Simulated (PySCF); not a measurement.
triplet silylene (H2Si), triplet, geometry from GFN2-xTB.

The PySCF input:
```python
from pyscf import gto, scf, dft

mol = gto.M(
    atom='''
Si   -0.00639139   -0.00195053    0.08523542
H     0.04566728    1.28384221   -0.56751131
H     0.04381220   -1.25653473   -0.62578461
''',
    basis='6-311g**',
    spin=2,
    verbose=4,
)

mf = dft.UKS(mol)
mf.xc = 'camb3lyp'
mf.kernel()
```

Question: Estimate the Mulliken (on the basis functions themselves) charges in atom order that CAMB3LYP/6-311G** run with PySCF returns for this input.

Answer: Si1 0.17, H2 -0.08, H3 -0.08

Question: Predict the total energy from CAMB3LYP/6-311G**.

Answer: -290.5852 Eh

Question: Predict the <S^2> from CAMB3LYP/6-311G**.

Answer: 2.002

Question: What is the computed number of basis functions (CAMB3LYP/6-311G**)?

Answer: 38

These values belong to the state on which the SCF converged, which isn't shown to be the lowest.
